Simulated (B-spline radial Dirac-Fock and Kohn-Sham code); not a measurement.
Subshell photoionisation cross sections of Cf⁴⁺ against photon energy

System: californium as Cf⁴⁺, [Rn] 5f8.

Method: a relativistic central-field model (Hartree-Slater potential of the initial state, Latter tail, multipole expansion of the photon field, Dirac-Fock thresholds). Computed with a radial atomic solver. Values are in kb per electron; a dash marks an energy below the computed threshold. Values for outer subshells far above threshold carry numerical ripple of a few per cent.

```tsv
hν (eV)	2p3/2	3p3/2	4p1/2	5p3/2	6p1/2
100	–	–	–	–	279
301	–	–	–	–	11.3
800	–	–	–	22.4	2.02
846	–	–	–	20.9	1.89
860	–	–	–	20.5	1.85
1486.9	–	–	–	9.50	0.986
6480	–	10.2	2.49	0.716	0.131
7050	–	8.69	2.19	0.606	0.114
15000	–	1.75	0.564	0.115	0.0280
17479.3	–	1.22	0.416	0.0803	0.0205
22600	3.52	0.648	0.241	0.0427	0.0118
37400	0.837	0.171	0.0764	0.0114	0.00375
40000	0.687	0.143	0.0652	0.00954	0.00320
200000	0.00485	0.00124	0.00102	8.74e-05	5.04e-05
```

At 200000 eV the multipoles beyond E1 give 53.2 % of 2p3/2, 51.7 % of 3p3/2, 45.7 % of 4p1/2, 51.2 % of 5p3/2, 45.6 % of 6p1/2.
